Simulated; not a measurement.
Born–Oppenheimer molecular dynamics of Cl2H2OSn (6 atoms, charge 0, multiplicity 1). It starts from a relaxed structure.

All numbers below come from RKS PBE0/def2-SVP.

- ensemble: NVT, Nosé–Hoover chain
- time step: 1 fs
- steps asked: 100
- set temperature: 100 K
- thermostat: time constant 1 fs, chain length 1
- seed: 364056

Frames 5 fs apart, positions in Å.

Velocities at 0 fs (Å/ps):

```
Sn 0.20 0.23 0.06
Cl 0.62 0.58 2.07
H -13.41 1.07 -2.35
Cl -0.19 0.61 -0.58
O -0.99 -4.26 -3.24
H -9.41 -2.18 -5.11
```

```xyz
6
Properties=species:S:1:pos:R:3 time_fs=0 energy_less_start_eV=0.000 T=100
Sn 0.090 -0.026 0.047
Cl 0.080 0.091 2.382
H 1.658 0.030 -0.597
Cl -1.236 1.748 -0.698
O -0.748 -1.715 -0.498
H -1.639 -1.825 -0.142
6
Properties=species:S:1:pos:R:3 time_fs=5 energy_less_start_eV=0.019 T=98
Sn 0.091 -0.025 0.048
Cl 0.084 0.094 2.393
H 1.614 0.037 -0.620
Cl -1.238 1.751 -0.701
O -0.755 -1.738 -0.514
H -1.653 -1.831 -0.184
6
Properties=species:S:1:pos:R:3 time_fs=10 energy_less_start_eV=0.043 T=83
Sn 0.090 -0.025 0.048
Cl 0.088 0.098 2.405
H 1.651 0.045 -0.671
Cl -1.239 1.755 -0.705
O -0.759 -1.756 -0.531
H -1.683 -1.835 -0.225
6
Properties=species:S:1:pos:R:3 time_fs=15 energy_less_start_eV=0.073 T=96
Sn 0.089 -0.026 0.049
Cl 0.094 0.102 2.419
H 1.651 0.048 -0.692
Cl -1.240 1.759 -0.709
O -0.759 -1.768 -0.549
H -1.679 -1.824 -0.291
6
Properties=species:S:1:pos:R:3 time_fs=20 energy_less_start_eV=0.078 T=128
Sn 0.087 -0.029 0.049
Cl 0.100 0.107 2.430
H 1.588 0.042 -0.655
Cl -1.240 1.762 -0.713
O -0.750 -1.765 -0.563
H -1.696 -1.805 -0.347
6
Properties=species:S:1:pos:R:3 time_fs=25 energy_less_start_eV=0.051 T=118
Sn 0.082 -0.034 0.049
Cl 0.107 0.112 2.437
H 1.626 0.036 -0.633
Cl -1.240 1.764 -0.716
O -0.736 -1.749 -0.572
H -1.690 -1.780 -0.403
6
Properties=species:S:1:pos:R:3 time_fs=30 energy_less_start_eV=0.051 T=101
Sn 0.078 -0.038 0.050
Cl 0.112 0.115 2.437
H 1.686 0.030 -0.606
Cl -1.240 1.764 -0.718
O -0.722 -1.726 -0.574
H -1.669 -1.762 -0.443
6
Properties=species:S:1:pos:R:3 time_fs=35 energy_less_start_eV=0.042 T=83
Sn 0.075 -0.041 0.051
Cl 0.117 0.117 2.432
H 1.656 0.023 -0.535
Cl -1.238 1.762 -0.719
O -0.708 -1.703 -0.575
H -1.676 -1.751 -0.472
6
Properties=species:S:1:pos:R:3 time_fs=40 energy_less_start_eV=0.065 T=99
Sn 0.071 -0.043 0.054
Cl 0.121 0.119 2.421
H 1.648 0.020 -0.465
Cl -1.234 1.758 -0.718
O -0.698 -1.683 -0.576
H -1.650 -1.744 -0.504
6
Properties=species:S:1:pos:R:3 time_fs=45 energy_less_start_eV=0.070 T=107
Sn 0.068 -0.043 0.059
Cl 0.124 0.120 2.407
H 1.724 0.025 -0.437
Cl -1.230 1.752 -0.718
O -0.694 -1.674 -0.582
H -1.655 -1.744 -0.531
6
Properties=species:S:1:pos:R:3 time_fs=50 energy_less_start_eV=0.057 T=88
Sn 0.066 -0.040 0.065
Cl 0.127 0.121 2.390
H 1.719 0.030 -0.414
Cl -1.226 1.744 -0.716
O -0.698 -1.680 -0.594
H -1.666 -1.744 -0.554
6
Properties=species:S:1:pos:R:3 time_fs=55 energy_less_start_eV=0.053 T=82
Sn 0.067 -0.036 0.070
Cl 0.128 0.121 2.378
H 1.653 0.032 -0.414
Cl -1.222 1.739 -0.715
O -0.707 -1.695 -0.605
H -1.660 -1.738 -0.566
```

Of the whole run (100 fs, mean temperature of the second half 99 K): The conserved energy stayed within 0.35 meV per atom of its start (net change 0.11 meV per atom), so the integration is sound. A run of 0.1 ps of so small a system gives no equilibrium averages.

Run time: 4 min on 1 thread of Intel(R) Xeon(R) 6975P-C (Granite Rapids) (shared host), peak memory 0.2 GiB.
